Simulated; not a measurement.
Ideal-gas functions of CH₅AlClN (`C[NH][AlH][Cl]`) at 298.15 K and 1 bar, from a frequency run at PBE0-D4/def2-TZVP.

Molar mass 93.49 g/mol, point group Cs (symmetry number 1), electronic degeneracy 1, moments of inertia 61.081, 202.551, 260.47 u Å². Harmonic wavenumbers (cm⁻¹, unscaled): 114, 151, 179, 326, 457, 506, 530, 616, 770, 1085, 1143, 1159, 1399, 1459, 1490, 1514, 1982, 3016, 3064, 3120, 3599.

Use S(trans) = R[1.5 ln M + 2.5 ln T − 1.1517]; rotational temperatures θ = 24.2544 K / I; S(rot) = R[ln(√π/σ · √(T³/θAθBθC)) + 1.5]; for each mode x = 1.438777 ν̃/T, S = R[x/(eˣ − 1) − ln(1 − e⁻ˣ)] and H = RT x/(eˣ − 1); 1 cm⁻¹ = 0.0119627 kJ/mol; R = 8.31446 J/(mol·K).

Problem. By hand: the entropy, in J/(mol·K).

Solution. Translation 165.5. Rotation: θ = 0.3971, 0.1197, 0.0931 K, giving 110.8. Vibration, mode by mode: 13.39, 11.13, 9.79, 5.35, 3.24, 2.69, 2.46, 1.77, 0.98, 0.28, 0.22, 0.20, 0.08, 0.06, 0.05, 0.05, 0.01, 0.00, 0.00, 0.00, 0.00, in all 51.7. Electronic 0.0. Sum 328.0 J/(mol·K).

Problem. By hand: H − E and G − E in kJ/mol, counted from the electronic energy.

Solution. Zero-point energy ½ × 27679 × 0.0119627 = 165.6; thermal vibration 8.8; translation, rotation and pV give 4 RT = 9.9. H − E = 184.3 kJ/mol, and G − E = 184.3 − 298.15 × 328.0/1000 = 86.5 kJ/mol.

Vibration gives 16 % of the entropy, 13.4 J/(mol·K) of it from the mode under 150 cm⁻¹: soft modes count most, and the harmonic formula is weakest for them. The sum counts one conformer and one mirror image; others add a mixing term.

Wall times of runs on this molecule (9 atoms): PBE0-D4/def2-TZVP relaxation, 48 s; PBE0-D4/def2-TZVP vibrational analysis, 4.2 min. They ran on 2 threads (processor not recorded). The program was a development build.
